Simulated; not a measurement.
Isolated molecules relaxed with PBE0-D4/def2-TZVP; ΔE leaves out vibrations. CCSD(T)/CBS adds triple-zeta CCSD(T) − MP2 to the extrapolated MP2 energy (def2 sets, frozen cores). Functionals use def2-TZVPP. B3LYP here is the variant with VWN-RPA as its local correlation; programs differ in this. Elements past krypton have def2 core potentials. For Sn outer-core shells are correlated without core-valence functions, which leaves a few kJ/mol of doubt a bond. Each species was taken in one conformer, which may not be the lowest.

Reaction (formal exchange of groups at the Sn–C bond): `C[CH2][Sn][NH2]` + `NN([SiH3])[SiH3]` → `[NH2][Sn][N]([SiH3])[SiH3]` + `CCN`

```json
{"level": "PBE-D4", "ΔE (kJ/mol)": "-191.4", "difference from CCSD(T)/CBS": "16.4"}
{"level": "ωB97X-V", "ΔE (kJ/mol)": "-195.7", "difference from CCSD(T)/CBS": "12.1"}
{"level": "B2PLYP", "ΔE (kJ/mol)": "-199.9", "difference from CCSD(T)/CBS": "7.9"}
{"level": "PBE", "ΔE (kJ/mol)": "-187.4", "difference from CCSD(T)/CBS": "20.4"}
{"level": "B3LYP", "ΔE (kJ/mol)": "-191.0", "difference from CCSD(T)/CBS": "16.8"}
{"level": "CCSD/def2-TZVPP", "ΔE (kJ/mol)": "-201.2", "difference from CCSD(T)/CBS": "6.6"}
{"level": "CCSD(T)/def2-TZVPP", "ΔE (kJ/mol)": "-202.3", "difference from CCSD(T)/CBS": "5.5"}
{"level": "HF/def2-QZVPP", "ΔE (kJ/mol)": "-203.6", "difference from CCSD(T)/CBS": "4.2"}
{"level": "MP2/def2-QZVPP", "ΔE (kJ/mol)": "-214.6", "difference from CCSD(T)/CBS": "-6.8"}
{"level": "HF/CBS(def2)", "ΔE (kJ/mol)": "-203.8", "difference from CCSD(T)/CBS": "4.0"}
{"level": "CCSD(T)/CBS", "ΔE (kJ/mol)": "-207.8", "difference from CCSD(T)/CBS": "0"}
```

Largest T1 diagnostic among the species: 0.016.

From PBE to PBE0 (25 % exact exchange), in def2-TZVPP and without D4, ΔE moves by −5.5 kJ/mol. The D4 term adds −6.7 kJ/mol with B3LYP and −3.6 kJ/mol with PBE0; it sums over pairs of atoms, weighted by their polarisabilities, and B3LYP, whose exchange is more repulsive, gets the larger term.

CCSD(T)/CBS has its own doubt, a few kJ/mol and more with outer-core shells, so smaller differences from it don't rank the levels.

Wall times of runs on species here (10 to 13 atoms): PBE-D4/def2-TZVPP single point (4 runs), 1.2 to 7 s each on 2 to 4 threads, plus one NVIDIA H100 GPU for one of the runs; wB97X-V/def2-TZVPP single point (4 runs), 3.1 to 10 s each on 2 to 4 threads, plus one NVIDIA H100 GPU for one of the runs; CCSD(T)/def2-TZVPP single point (4 runs), 12 s to 3 min each on 2 to 4 threads, plus one NVIDIA H100 GPU for one of the runs; PBE0-D4/def2-TZVP vibrational analysis (3 runs), 47 s to 2.4 min each on 2 to 4 threads. They ran on various AMD EPYC, Arm Neoverse and Intel Xeon processors (where recorded). Some hosts and some GPUs were shared with other jobs. The program was a development build.
